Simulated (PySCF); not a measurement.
# Magnetisability: `S=C=[N][Zn-4]([Cl])([Cl])([Cl])([Cl])[Cl]`, [CCl₅NSZn]4-, charge -4

Geometry (Å), atoms numbered from 1 in this order:
```xyz
9

Zn    0.001    0.005   -0.818
N     0.013    0.019    1.096
C     0.003   -0.003    2.265
S    -0.004   -0.020    3.834
Cl   -0.020   -0.021   -3.239
Cl    2.491    0.009   -0.837
Cl   -2.490    0.005   -0.796
Cl    0.000    2.498   -0.773
Cl    0.006   -2.492   -0.732
```

Total charge -4.

Method: GIAO B97-D/def2-SVP (def2-TZVP on Zn) magnetisability, rotational g tensor and spin-rotation constants, non-relativistic, gas phase in PySCF 2.14.0. Geometry: GFN2-xTB.

For an ion the centre-of-mass motion in the field is neglected. The highest occupied orbital is unbound at this level, so the values depend on the basis.

Question: What are the magnetisability and the molar susceptibility?

Answer: Isotropic -2906 × 10⁻³⁰ J/T², or -175.0 × 10⁻⁶ cm³/mol; principal values -3055, -2834, -2830 × 10⁻³⁰ J/T², anisotropy 223 × 10⁻³⁰ J/T² (root of half the summed squared differences of the principal values). The susceptibility is in cgs units.

Question: Split it along the inertial axes a, b, c into diamagnetic and paramagnetic parts about the centre of mass, with the quadrupole moment.

Answer: 
| axis | χ (10⁻⁶ cm³/mol) | diamagnetic (10⁻⁶ cm³/mol) | paramagnetic (10⁻⁶ cm³/mol) | summed x² of all electrons (Å²) | quadrupole Θ (D Å) |
| --- | --- | --- | --- | --- | --- |
| a | -184.0 | -2072.4 | 1888.4 | 539.2 | -42.86 |
| b | -170.5 | -3323.5 | 3153.0 | 244.2 | +21.43 |
| c | -170.5 | -3323.5 | 3153.0 | 244.2 | +21.43 |

Anisotropies 2χaa − χbb − χcc = -26.9 and 2χbb − χaa − χcc = +13.4 × 10⁻⁶ cm³/mol. Θ is traceless in Buckingham's convention.

Question: And the rotational g tensor?

Answer: 
```
axis  rotational constant (GHz)        g  nuclear part  electronic part
   a                     0.5814  -0.0261        0.4897          -0.5158
   b                     0.3516  -0.0243        0.4965          -0.5208
   c                     0.3513  -0.0243        0.4961          -0.5203
```
Prolate top; isotopes 12C, 35Cl, 14N, 32S, 64Zn; no vibrational averaging.

The PySCF run behind this (9 atoms in its input) took 48 s of wall time on one thread of Arm Neoverse V1, with a peak memory of 1.1 GiB. The host was shared with other jobs.
